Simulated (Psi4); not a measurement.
C6H4Cl, charge +1, singlet, at a GFN2-xTB geometry (a state made from the parent by changing its charge); Psi4 with M06-2X/cc-pVTZ.

Input for Psi4:
```
memory 2 GB

molecule {
1 1
  Cl    2.21538854   -0.59179109   -0.07399577
  C     0.57568193   -0.22849919   -0.01985174
  C    -0.53414813   -0.96643647    0.00858587
  C    -1.84875217   -0.83707027    0.05064389
  C    -2.23708185    0.51831555    0.07405887
  C    -1.23808198    1.47570333    0.05090725
  C     0.08872126    1.12867509    0.00665267
  H    -2.57663542   -1.63314657    0.06669040
  H    -3.29046697    0.75255226    0.10884933
  H    -1.50747463    2.52443241    0.06805584
  H     0.87493754    1.87248232   -0.01164834
}

set basis cc-pvtz

energy('m06-2x')
print_variables()
```

It wrote (shortened):

```
   => Loading Basis Set <=

    Name: CC-PVTZ
    Role: ORBITAL
    Keyword: BASIS

         ---------------------------------------------------------
                                   SCF
               by Justin Turney, Rob Parrish, Andy Simmonett
                          and Daniel G. A. Smith
                              RKS Reference
         ---------------------------------------------------------

  ==> Geometry <==

    Molecular point group: c1
    Full point group: C1

    Geometry (in Angstrom), charge = 1, multiplicity = 1:

       Center              X                  Y                   Z               Mass
    ------------   -----------------  -----------------  -----------------  -----------------
         CL           2.137954729122    -0.555195075299    -0.071276645494    34.968852682000
         C            0.498248119122    -0.191903175299    -0.017132615494    12.000000000000
         C           -0.611581940878    -0.929840455299     0.011304994506    12.000000000000
         C           -1.926185980878    -0.800474255299     0.053363014506    12.000000000000
         C           -2.314515660878     0.554911564701     0.076777994506    12.000000000000
         C           -1.315515790878     1.512299344701     0.053626374506    12.000000000000
         C            0.011287449122     1.165271104701     0.009371794506    12.000000000000
         H           -2.654069230878    -1.596550555299     0.069409524506     1.007825032230
         H           -3.367900780878     0.789148274701     0.111568454506     1.007825032230
         H           -1.584908440878     2.561028424701     0.070774964506     1.007825032230
         H            0.797503729122     1.909078334701    -0.008929215494     1.007825032230

  Running in c1 symmetry.

  Rotational constants: A =      0.22015  B =      0.05069  C =      0.04120 [cm^-1]
  Rotational constants: A =   6599.79262  B =   1519.69741  C =   1235.26080 [MHz]
  Nuclear repulsion =  305.945052167152539

  Charge       = 1
  Multiplicity = 1
  Electrons    = 56
  Nalpha       = 28
  Nbeta        = 28

  ==> Algorithm <==

  SCF Algorithm Type is DF.
  DIIS enabled.
  MOM disabled.
  Fractional occupation disabled.
  Guess Type is SAD.
  Energy threshold   = 1.00e-06
  Density threshold  = 1.00e-06
  Integral threshold = 1.00e-12

  ==> Primary Basis <==

  Basis Set: CC-PVTZ
    Blend: CC-PVTZ
    Number of shells: 96
    Number of basis functions: 270
    Number of Cartesian functions: 309
[...]
   @DF-RKS iter   4:  -690.81539928343386   -1.49576e-02   2.44537e-04 DIIS/ADIIS
   @DF-RKS iter   5:  -690.81770082936760   -2.30155e-03   6.26933e-05 DIIS
   @DF-RKS iter   6:  -690.81782713991117   -1.26311e-04   3.14186e-05 DIIS
   @DF-RKS iter   7:  -690.81786901688213   -4.18770e-05   6.20113e-06 DIIS
   @DF-RKS iter   8:  -690.81787267530308   -3.65842e-06   2.17781e-06 DIIS
   @DF-RKS iter   9:  -690.81787306304000   -3.87737e-07   7.17644e-07 DIIS
  Energy and wave function converged.

  ==> Post-Iterations <==

   Electrons on quadrature grid:
      Ntotal   =   55.9999875279 ; deviation = -1.247e-05

    Orbital Energies [Eh]
    ---------------------

    Doubly Occupied:

[...]
      28A     -0.516440

    Virtual:

[...]
    Final Occupation by Irrep:
              A
    DOCC [    28 ]
    NA   [    28 ]
    NB   [    28 ]

  @DF-RKS Final Energy:  -690.81787306304000

   => Energetics <=

    Nuclear Repulsion Energy =            305.9450521671525394
    One-Electron Energy =               -1539.8029603337531626
    Two-Electron Energy =                 572.6286736672655024
    DFT Exchange-Correlation Energy =     -29.5886385637047660
    Empirical Dispersion Energy =           0.0000000000000000
    VV10 Nonlocal Energy =                  0.0000000000000000
    Total Energy =                       -690.8178730630399969

Computation Completed

Properties will be evaluated at   0.000000,   0.000000,   0.000000 [a0]

Properties computed using the SCF density matrix

 Multipole Moments:

 ------------------------------------------------------------------------------------
     Multipole            Electronic (a.u.)      Nuclear  (a.u.)        Total (a.u.)
 ------------------------------------------------------------------------------------

 L = 1.  Multiply by 2.5417464519 to convert [e a0] to [Debye]
 Dipole X            :          6.7517099           -8.3407355           -1.5890256
 Dipole Y            :         -3.9272327            3.9419176            0.0146849
 Dipole Z            :         -0.2432336            0.2928888            0.0496553
 Magnitude           :                                                    1.5898691

 ------------------------------------------------------------------------------------

  Variable Map:
  ----------------------------------------------------------------------------
[...]
  Array Variable Map:
  ----------------------------------------------------------------------------
[...]
[...]
```
